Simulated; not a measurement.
Values are calculated unless marked as measured or tabulated.
Rn, configuration [Hg] 6p5.5 6d0.5 (fractional occupations, a model configuration). Level of theory: Dirac Kohn-Sham, PBE, spin-unpolarised, spherical densities, finite nucleus; open shells fill j = l - 1/2 first; Fermi nuclear charge, rms radius 5.6915 fm (a radial shooting solver on a logarithmic mesh with Libxc functionals).

Spin-orbit splittings of the eigenvalues, e(l+1/2) - e(l-1/2), with zeta = 2 splitting/(2l+1) and mean radii in bohr:

| shell | occ. | splitting (eV) | zeta (eV) | <r> j=l-1/2 | <r> j=l+1/2 |
|---|---|---|---|---|---|
| 2p | 6 | 2750 | 1834 | 0.05103 | 0.06045 |
| 3p | 6 | 622.1 | 414.7 | 0.1532 | 0.1703 |
| 3d | 10 | 130.3 | 52.10 | 0.1475 | 0.1526 |
| 4p | 6 | 156.4 | 104.2 | 0.3563 | 0.3915 |
| 4d | 10 | 29.13 | 11.65 | 0.3924 | 0.4034 |
| 4f | 14 | 7.041 | 2.012 | 0.4044 | 0.4102 |
| 5p | 6 | 32.67 | 21.78 | 0.8116 | 0.8956 |
| 5d | 10 | 4.420 | 1.768 | 1.057 | 1.092 |
| 6p | 5.5 | 3.728 | 2.485 | 2.196 | 2.520 |
| 6d | 0.5 | 0.01589 | 0.006357 | 11.72 | 12.26 |

Time and hardware: the run behind this took 0.3 s (wall time) on one thread (processor not recorded).
